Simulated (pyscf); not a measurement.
Concerted two-bond exchange: H₂N–NH–AlH₂ -> H₂N–NH–AlH₂

Gas phase, singlet surface, charge 0. Bonds broken: N1–Al3, N2–H4. Bonds formed: N1–H4, N2–Al3. Structures and frequencies: ωB97X-D3(BJ)/def2-SVP in PySCF. MP2 and CC: frozen core, UHF for open shells. ΔMP2 is the change of the MP2 total energy from the triple- to the quadruple-zeta basis.

Transition state (Å):

```xyz
8

N      0.2846    -0.5016     0.7239
N     -1.0815     0.0560    -0.1371
Al     0.3879    -0.6077    -1.2038
H     -0.7907    -0.0308     1.0400
H     -0.0285    -1.4623     0.9273
H     -0.8630     1.0630    -0.1604
H      0.2649    -2.0993    -1.7143
H      1.1599     0.5662    -1.9294
```

One imaginary mode, 1399i cm⁻¹; descent along it reached the two sides named.

| bond | change | reactant side (Å) | saddle | product side |
|---|---|---|---|---|
| N1–Al3 | breaks | 1.828 | 1.933 | 2.029 |
| N2–H4 | breaks | 1.023 | 1.216 | 2.104 |
| N1–H4 | forms | 2.104 | 1.216 | 1.023 |
| N2–Al3 | forms | 2.029 | 1.933 | 1.828 |

Electronic energies relative to the reactant's lowest minimum found (eV):

```
level                             barrier  reaction energy  reverse barrier
--------------------------------  -------  ---------------  ---------------
ωB97X-D3(BJ)/def2-TZVP               2.09             0.00             2.09
PBE/def2-TZVP                        1.79             0.00             1.79
r²SCAN/def2-TZVP                     1.85             0.00             1.85
B3LYP-D3(BJ)/def2-TZVP               2.01             0.00             2.01
PBE0-D3(BJ)/def2-TZVP                2.01             0.00             2.01
M06-2X/def2-TZVP                     2.05             0.00             2.05
ωB97M-D3(BJ)/def2-TZVP               2.02             0.00             2.02
HF/def2-TZVP                         2.53             0.00             2.53
MP2/def2-QZVPP                       1.94             0.00             1.94
CCSD/def2-TZVPP                      2.05             0.00             2.05
CCSD(T)/def2-TZVPP                   1.90             0.00             1.90
CCSD(T)/def2-TZVPP + ΔMP2(QZVPP)     1.93             0.00             1.93
```

With CCSD(T)/def2-TZVPP + ΔMP2(QZVPP) energies and thermal terms (ideal gas, 1 atm, RRHO with modes under 100 cm⁻¹ raised to 100, one conformer, R ln 2 for chiral ones without a mode under 150 cm⁻¹), in eV:

| T (K) | ΔH‡ | ΔG‡ | ΔH | ΔG |
|---|---|---|---|---|
| 298 | 1.78 | 1.82 | 0.00 | 0.00 |
| 600 | 1.77 | 1.86 | 0.00 | 0.00 |
| 900 | 1.76 | 1.91 | 0.00 | 0.00 |
| 1200 | 1.74 | 1.96 | 0.00 | 0.00 |

The Al–N bond counted as formed is already present as a longer contact within the reactant molecule, and the one counted as broken persists as a longer contact within the product, so the step is in essence a hydrogen shift between the two nitrogens. H₂N–NH–AlH₂ is closed by a dative Al–N contact. H₂N–NH–AlH₂ lies 2.72 eV over its isomer H₂N–AlH–NH₂ (electronic energy, ωB97M-D3(BJ)). One saddle was located; it need not be the lowest between these sides. The CCSD(T) − MP2 part came from the unnamed code, without density fitting, on the same reference.
